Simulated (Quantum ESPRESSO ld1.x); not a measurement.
Values are calculated unless marked as measured or tabulated.
The fermium ion Fm5+, 95 electrons, occupied as [Rn] 5f9. Code: ld1.x of Quantum ESPRESSO 7.5. Model: non-relativistic Kohn-Sham, LDA (Slater exchange, Perdew-Zunger correlation), spin-unpolarised, spherical densities, point nucleus; relativity is left out, which matters for an element this heavy.

Normalised radial functions P(r) = r R(r), r in bohr:

```
   r/bohr * 6s, o 5f (the largest magnitude, 1.12, reaches the edge; | marks zero, & curves that meet)
 0.001039                             o*
 0.001386                             o*
 0.001864                             o *
 0.002486                             o *
 0.003342                             o *
 0.004457                             o  *
 0.005993                             o  *
 0.007993                             o  *
  0.01066                             o  *
  0.01433                             o *
  0.01912                             &
   0.0257                           * o
  0.03428                         *   o
  0.04572                        *    |o
  0.06147                           * | o
  0.08199                             |  * o
   0.1102                             |      *o
    0.147                             |   *        o
   0.1961                         *   |              o
   0.2636                   *         |           o
   0.3516                           * |o
   0.4728               o             |           *
   0.6305    o                        |          *
   0.8477  o                   *      |
    1.131      * o                    |
    1.508      *          o           |
    2.028                *       o    |
    2.704                         * o |
    3.636                            *o
    4.849                             &
```

6s: eigenvalue -97.493 eV, 5 radial nodes at r = 0.0191, 0.0704, 0.172, 0.365, 0.770 bohr, <r> = 1.42 bohr, 90 % of the charge inside 1.99 bohr. 5f: eigenvalue -80.149 eV, 1 radial node at r = 0.362 bohr, <r> = 0.936 bohr, 90 % of the charge inside 1.43 bohr.

The run behind this took 0.63 s of wall time on one thread (processor not recorded).
